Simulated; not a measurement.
Values are calculated unless marked as measured or tabulated.
Species: Es XL. Configuration: [Kr] 4d10 4f14. Level of theory: scalar-relativistic Kohn-Sham, LDA (Slater exchange, VWN5 correlation), spin-polarised, spherical densities, finite nucleus; Fermi nuclear charge, rms radius 5.85 fm (estimated from 0.836 A^(1/3) + 0.57 fm) (a radial shooting solver on a logarithmic mesh with Libxc functionals). Some entries of the table are withheld. Estimate them.

| orbital | occ. | eigenvalue (hartree) | <1/r> (bohr^-1) |
|---|---|---|---|
| 1s | 2 | -5154.615 | 140.7 |
| 2s | 2 | -1032.094 | 33.24 |
| 2p | 6 | -843.5535 | (1) |
| 3s | 2 | -302.1385 | 12.19 |
| 3p | 6 | -250.5847 | 10.34 |
| 3d | 10 | -210.9107 | 9.503 |
| 4s | 2 | (2) | 5.406 |
| 4p | 6 | -96.71392 | 4.682 |
| 4d | 10 | -81.42225 | 4.256 |
| 4f | 14 | (3) | 3.948 |
| 5s | 0 | -57.42981 | 2.779 |
| 5p | 0 | (4) | 2.484 |

Answer. 
(1) 2p <1/r> (bohr^-1): 26.57
(2) 4s eigenvalue (hartree): -113.8005
(3) 4f eigenvalue (hartree): -66.09782
(4) 5p eigenvalue (hartree): -50.80899

Run time: the calculation behind this took 0.24 s (wall time) on one thread (processor not recorded).
